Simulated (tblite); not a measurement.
C5H3ClFO (doublet state).
Numbering: `[H]/[C:1]=[C:2]1/[O:3][C:4]([Cl:5])=[CH:6][C@H:7]1[F:8]` (hydrogens: H9 on C1; H10 on C6; H11 on C7)
Bond orders are those of one Lewis drawing.

Computed with GFN2-xTB (tblite), gas phase: L-BFGS steps from a force-field or distance-geometry start until the largest atomic force falls under 0.01 eV/Å.

Step 5: E = -692.1864 eV
```
atom  x, y, z in Å  |  force x, y, z in eV/Å
C1     -2.0708   -0.7689    0.5595   -0.071  -0.185   0.109
C2     -0.8096   -0.5759    0.3525    0.020   0.048  -0.101
O3      0.2752   -1.4268    0.5486   -0.241   0.474  -0.131
C4      1.3702   -0.7265    0.1515    0.145   0.080  -0.029
Cl5     2.8946   -1.4378    0.2630    0.089  -0.412   0.155
C6      1.1534    0.5154   -0.2777    0.125   0.123  -0.122
C7     -0.3046    0.7663   -0.2448   -0.065   0.124  -0.031
F8     -0.8399    0.9607   -1.5047   -0.016   0.048   0.107
H9     -2.9350   -0.1554    0.4172    0.133  -0.227   0.068
H10     1.8742    1.2183   -0.6474   -0.027  -0.089   0.043
H11    -0.6023    1.6333    0.3565   -0.093   0.016  -0.067
```

Step 6: E = -692.2034 eV
```
atom  x, y, z in Å  |  force x, y, z in eV/Å
C1     -2.0615   -0.7733    0.5618   -0.053  -0.210   0.106
C2     -0.8038   -0.5651    0.3458   -0.144  -0.194   0.044
O3      0.2750   -1.4177    0.5460   -0.199   0.398  -0.115
C4      1.3708   -0.7211    0.1504    0.167   0.088  -0.041
Cl5     2.8828   -1.4581    0.2723    0.089  -0.330   0.124
C6      1.1525    0.5212   -0.2804    0.189   0.015  -0.069
C7     -0.3087    0.7661   -0.2432    0.125   0.299  -0.179
F8     -0.8436    0.9683   -1.5007   -0.047   0.023  -0.009
H9     -2.9284   -0.1698    0.4215    0.009  -0.154   0.055
H10     1.8783    1.2183   -0.6482   -0.040  -0.036   0.023
H11    -0.6081    1.6340    0.3488   -0.097   0.102   0.059
```

Step 7: E = -692.2215 eV
```
atom  x, y, z in Å  |  force x, y, z in eV/Å
C1     -2.0509   -0.7825    0.5664   -0.156  -0.206   0.103
C2     -0.8002   -0.5561    0.3391   -0.173  -0.222   0.101
O3      0.2725   -1.4011    0.5411   -0.006   0.149  -0.051
C4      1.3743   -0.7128    0.1483    0.136  -0.033   0.000
Cl5     2.8694   -1.4880    0.2856    0.034  -0.199   0.082
C6      1.1546    0.5274   -0.2844    0.166   0.016  -0.047
C7     -0.3102    0.7717   -0.2450    0.226   0.332  -0.231
F8     -0.8491    0.9780   -1.4968   -0.054   0.013  -0.144
H9     -2.9211   -0.1897    0.4276   -0.119  -0.094   0.047
H10     1.8830    1.2185   -0.6490    0.009   0.067  -0.025
H11    -0.6169    1.6373    0.3412   -0.062   0.177   0.166
```

Problem. Estimate the geometry and energy of step 8. (The exact step hangs on the optimiser's Hessian estimate; all steps are aligned on step 7, rigid shifts and turns removed.)

Solution. E = -692.2346 eV, largest force 0.292 eV/Å
```
atom  x, y, z in Å  |  force x, y, z in eV/Å
C1     -2.0448   -0.7935    0.5720   -0.146  -0.153   0.072
C2     -0.7995   -0.5514    0.3349   -0.161  -0.083   0.074
O3      0.2716   -1.3864    0.5366    0.128  -0.085   0.017
C4      1.3791   -0.7067    0.1466    0.070  -0.067   0.013
Cl5     2.8577   -1.5163    0.2982   -0.012  -0.081   0.045
C6      1.1589    0.5330   -0.2884    0.109  -0.007  -0.026
C7     -0.3078    0.7818   -0.2502    0.154   0.202  -0.144
F8     -0.8548    0.9867   -1.4966   -0.019   0.015  -0.200
H9     -2.9173   -0.2081    0.4337   -0.208  -0.060   0.045
H10     1.8875    1.2203   -0.6505    0.077   0.151  -0.069
H11    -0.6252    1.6432    0.3377    0.008   0.169   0.173
```

The energy changes by -0.0131 eV. The first-order estimate −F·Δx gives -0.0187 eV and the mean of the old and new forces, exact on a quadratic surface, -0.0130 eV. The step makes an angle of 62° with the force vector and moves no atom by more than 0.033 Å.

The cost below is that of the whole relaxation. Hardware: one thread, Arm Neoverse V2 (aarch64), no GPU, shared host with 96 logical CPUs at a one-minute load of 60. Cost: 0.15 s wall.
